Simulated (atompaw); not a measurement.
## Plane-wave convergence, PAW (atompaw) potential for nitrogen

- Element: nitrogen (N)
- Generator: atompaw 4.2.0.5
- Type: PAW
- Functional: LDA (PW92)
- Relativity: scalar-relativistic
- Frozen core: [He]
- Valence charge: 5
- Reference configuration: 2s1 2p4
- Partial waves: 2s (bound): rc 1.40 bohr; 2s channel at -0.45 Ry: rc 0.90 bohr; 2p (bound): rc 1.40 bohr; 2p channel at 0.9 Ry: rc 1.40 bohr; 3d channel at 0.5 Ry: rc 1.40 bohr; 3d channel at 2.8 Ry: rc 1.20 bohr
- Local potential: bessel scheme, radius 1.30 bohr
- Core correction: smooth core density matched at 0.75 bohr
- Augmentation charge: sinc compensation charge, radius 1.30 bohr; PAW radius 1.40 bohr; waves and projectors: custom polynom gramschmidtortho

The pseudo-atom Hamiltonian at the reference potential is diagonalised in spherical Bessel functions j_l(qr) that vanish at 20 bohr, with q² up to the cutoff. All-electron valence levels (Ry): 2s -1.3864, 2p -0.5612.

Problem. How do the lowest levels (Ry) of each channel move with the cutoff, and are there ghosts?

Solution.

```
cutoff (Ry)     s #1     s #2     p #1    d #1    d #2    f #1  Σ f·Δε (mRy)
          8  -1.3680  -0.0115  -0.1984  0.0771  0.1819  0.1193        1469.9
         10  -1.3797  -0.0120  -0.2690  0.0771  0.1819  0.1193        1175.7
         15  -1.3859  -0.0122  -0.4431  0.0771  0.1818  0.1193         473.2
         18  -1.3864  -0.0122  -0.4920  0.0771  0.1818  0.1193         277.2
         25  -1.3864  -0.0122  -0.5500  0.0771  0.1818  0.1193          45.1
         30  -1.3864  -0.0122  -0.5586  0.0771  0.1818  0.1193          10.4
         35  -1.3864  -0.0123  -0.5607  0.0771  0.1818  0.1193           2.3
         45  -1.3864  -0.0124  -0.5609  0.0771  0.1818  0.1193           1.5
         50  -1.3864  -0.0125  -0.5609  0.0771  0.1818  0.1193           1.3
         60  -1.3864  -0.0126  -0.5611  0.0771  0.1818  0.1193           0.6
         70  -1.3864  -0.0126  -0.5612  0.0771  0.1818  0.1193           0.2
        400  -1.3864  -0.0127  -0.5613  0.0771  0.1818  0.1193           0.0
```

Result: no extra level below or beside the all-electron valence levels (s, p, d, f tested); 10 mRy is reached at 35 Ry and 1 mRy at 55 Ry.

The atompaw run behind this needed 1.6 s of wall time on one thread (processor not recorded).
